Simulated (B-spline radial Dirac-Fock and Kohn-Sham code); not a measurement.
Relativistic shifts of the levels of Pu⁵⁺

System: plutonium as Pu⁵⁺ in the configuration [Rn] 5f3.

Both columns are ΔSCF binding energies of the configuration average from an atomic code on a B-spline grid: non-relativistic Hartree-Fock with a point nucleus, and Dirac-Fock with a finite nucleus and the Coulomb interaction alone, averaged over the two j levels with weights 2j+1.

```
shell  Hartree-Fock (eV)  Dirac-Fock (eV)  shift (eV)  shift (%)
   1s           105724.9         122644.5   +16919.58     +16.00
   2s            18609.6          23294.9    +4685.27     +25.18
   2p            17993.4          19608.7    +1615.27      +8.98
   3s             4828.5           6035.9    +1207.43     +25.01
   3p             4526.6           4988.9     +462.24     +10.21
   3d             3968.5           3935.4      -33.12      -0.83
   4s             1314.6           1643.4     +328.82     +25.01
   4p             1173.1           1292.1     +119.03     +10.15
   4d              910.8            896.1      -14.65      -1.61
   4f              545.3            501.5      -43.74      -8.02
   5s              349.0            428.4      +79.34     +22.73
   5p              290.9            314.4      +23.55      +8.10
   5d              187.0            179.0       -8.09      -4.33
   5f              74.21            64.70       -9.50     -12.81
   6s              98.12            114.8      +16.67     +16.98
   6p              77.68            81.45       +3.76      +4.84
```

Relativity binds 1s, 2s, 2p, 3s, 3p, 4s, 4p, 5s, 5p, 6s, 6p more strongly, among those listed most of all 2s in relative terms, and 3d, 4d, 4f, 5d, 5f more weakly, because the contracted s and p shells screen the nucleus better.

Values without a named source are computed, but for edge energies of neutral atoms, which are taken from tables.
